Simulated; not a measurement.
Harmonic frequencies (cm⁻¹) at PBE0-D4/def2-TZVP from the program: 73, 153, 218, 269, 333, 408, 477, 567, 576, 615, 651, 689, 815, 876, 926, 949, 1049, 1067, 1170, 1280, 1388, 1446, 1580, 2209, 2232, 3032, 3596, 3689, 3723, 3812.

Each molecule was computed in one conformer, which needn't be the lowest.

Task: Which molecule is it?
A. `C[CH2][AlH][AlH2]`
B. `N[SiH2]C(O)O`
C. `N[SiH](O)CO`
D. `CO[SiH](N)O`

Result: B.

Wall-clock times of runs on species here: PBE0-D4/def2-TZVP vibrational analysis (4 runs), 2.2 to 4.2 min each. They ran on 2 to 4 threads of Arm Neoverse V1 or Arm Neoverse V2. Shared hosts; development build.
